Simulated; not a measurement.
Ideal-gas functions of C$_{3}$H$_{2}$F$_{4}$ (`F/C=C/C(F)(F)F`) at 500 K and 1 bar, from a frequency run at PBE0-D4/def2-TZVP.

Molar mass 114.04 g/mol, point group Cs (symmetry number 1), electronic degeneracy 1, moments of inertia 93.997, 344.529, 350.642 u Å². Harmonic wavenumbers (cm⁻¹, unscaled): 85, 195, 197, 393, 415, 425, 564, 589, 704, 871, 900, 969, 1126, 1174, 1222, 1271, 1341, 1359, 1772, 3230, 3233.

Use S(trans) = R[1.5 ln M + 2.5 ln T − 1.1517]; rotational temperatures θ = 24.2544 K / I; S(rot) = R[ln(√π/σ · √(T³/θAθBθC)) + 1.5]; for each mode x = 1.438777 ν̃/T, S = R[x/(eˣ − 1) − ln(1 − e⁻ˣ)] and H = RT x/(eˣ − 1); 1 cm⁻¹ = 0.0119627 kJ/mol; R = 8.31446 J/(mol·K).

Question: By hand: the entropy, in J/(mol·K).

Answer: Translation 178.7. Rotation: θ = 0.258, 0.0704, 0.0692 K, giving 122.5. Vibration, mode by mode: 20.04, 13.23, 13.14, 7.72, 7.32, 7.14, 5.14, 4.86, 3.73, 2.56, 2.40, 2.05, 1.43, 1.28, 1.15, 1.02, 0.87, 0.83, 0.31, 0.01, 0.01, in all 96.2. Electronic 0.0. Sum 397.4 J/(mol·K).

Question: By hand: H − E and G − E in kJ/mol, counted from the electronic energy.

Answer: Zero-point energy ½ × 22035 × 0.0119627 = 131.8; thermal vibration 26.2; translation, rotation and pV give 4 RT = 16.6. H − E = 174.6 kJ/mol, and G − E = 174.6 − 500 × 397.4/1000 = -24.1 kJ/mol.

Vibration gives 24 % of the entropy, 20.0 J/(mol·K) of it from the mode under 150 cm⁻¹: soft modes count most, and the harmonic formula is weakest for them.

Wall-clock times of runs on this molecule (9 atoms): PBE0-D4/def2-TZVP relaxation, 7.5 s; PBE0-D4/def2-TZVP vibrational analysis, 76 s. They ran on one NVIDIA H100 GPU, with 2 threads (processor not recorded). Some GPUs were shared with other jobs. The program was a development build.
